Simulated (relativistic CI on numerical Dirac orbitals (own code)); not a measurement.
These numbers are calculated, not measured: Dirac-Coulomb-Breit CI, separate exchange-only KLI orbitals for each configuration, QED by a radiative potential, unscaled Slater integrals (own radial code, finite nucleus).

The strongest absorption lines from the ground level of an ion, among the configurations computed and to levels below about 440 eV (vacuum wavelength in Å, gf): 28.351 (0.001), 28.554 (0.00019), 28.569 (0.028), 28.938 (0.0085), 29.172 (0.04), 29.348 (1.1), 29.388 (0.0003), 29.623 (0.0005).

Task: Which ion is it?
A. Es43+
B. Lr47+
C. Lr49+
D. Lr45+

Result: B. Lr47+ has 56 electrons and the ground level 4s²4p⁶4d¹⁰4f¹⁰ ⁵I8; the strongest line goes to 4s²4p⁶4d⁹4f¹¹ ⁵K°9. The pattern of lines fixes the number of electrons, and along that sequence the line energies rise steadily with the charge (about as its square where n changes within one kind of shell, about linearly where n is kept but much faster in heavy ions where fine structure, which grows about as Z⁴, sets the gap, and irregularly where shells cross), which fixes Z. Configurations outside the model, such as inner-shell arrays, can give stronger lines. At this charge energies of transitions that change n are usually good to better than 1 %, and those within a shell (Δn = 0) to a few per cent.

LS names give the leading component of a level, which can be under half, so a name can repeat, a term be missing and a line seem to break the LS rules.

Timing: the run behind this needed 3 s of wall time on one thread (processor not recorded).
